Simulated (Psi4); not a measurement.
Someone meant to run HF/pcseg-1 (Psi4 1.11) on C$_{3}$H$_{3}$ (SMILES [C-]#CC), charge -1, singlet, geometry from GFN2-xTB (a gas-phase anion, which may not be bound at this level).

Here is a job for Psi4.
```
memory 2 GB

molecule mol {
-1 1
C     0.00179213   -0.00082963    0.34805219
C     0.00811735   -0.00375776    1.57647903
C    -0.00588691    0.00272522   -1.14330257
H     0.03963094    1.02847941   -1.56026013
H     0.85557099   -0.54993143   -1.56822380
Hh    -0.91933737   -0.46737496   -1.55888795
}

set basis pcseg-1
set reference rhf

energy('scf')
print_variables()
```

The log (banner, timings and long lists left out):

```
Traceback (most recent call last):
  File "psi4", line 375, in <module>
  File "<string>", line 15, in <module>
  File "site-packages/psi4/driver/molutil.py", line 285, in geometry
  File "site-packages/qcelemental/molparse/from_string.py", line 277, in from_string
  File "site-packages/qcelemental/molparse/from_arrays.py", line 97, in from_input_arrays
  File "site-packages/qcelemental/molparse/from_arrays.py", line 356, in from_arrays
  File "site-packages/qcelemental/molparse/from_arrays.py", line 678, in validate_and_fill_nuclei
  File "site-packages/qcelemental/molparse/nucleus.py", line 301, in reconcile_nucleus
  File "site-packages/qcelemental/molparse/nucleus.py", line 167, in offer_element_symbol
  File "site-packages/qcelemental/periodic_table.py", line 185, in to_Z
  File "site-packages/qcelemental/periodic_table.py", line 93, in _resolve_atom_to_key
  File "site-packages/qcelemental/periodic_table.py", line 84, in resolve_eliso

qcelemental.exceptions.NotAnElementError: Hh

Printing out the relevant lines from the Psithon --> Python processed input file:
    from psi4.driver.wrapper_database import database, db, DB_RGT, DB_RXN
    from psi4.driver.wrapper_autofrag import auto_fragments
    psi4_io = core.IOManager.shared_object()
    core.set_memory_bytes(2000000000)

--> mol = geometry("""
    -1 1
    C     0.00179213   -0.00082963    0.34805219
    C     0.00811735   -0.00375776    1.57647903
    C    -0.00588691    0.00272522   -1.14330257
    H     0.03963094    1.02847941   -1.56026013

!--------------------------------!
!                                !
!  Hh                            !
!                                !
!--------------------------------!
```

Q: Diagnose this run.

A: The element symbol of atom 6 was typed as Hh. The program stops before any SCF cycle: `qcelemental.exceptions.NotAnElementError: Hh`. Mend: type H.
```diff
 -1 1
-C     0.00179213   -0.00082963    0.34805219
-C     0.00811735   -0.00375776    1.57647903
-C    -0.00588691    0.00272522   -1.14330257
-H     0.03963094    1.02847941   -1.56026013
-H     0.85557099   -0.54993143   -1.56822380
-Hh    -0.91933737   -0.46737496   -1.55888795
+  C     0.001792   -0.000830    0.348052
+  C     0.008117   -0.003758    1.576479
+  C    -0.005887    0.002725   -1.143303
+  H     0.039631    1.028479   -1.560260
+  H     0.855571   -0.549931   -1.568224
+  H    -0.919337   -0.467375   -1.558888
 }
```
The mended run converges to -115.20468 Eh.
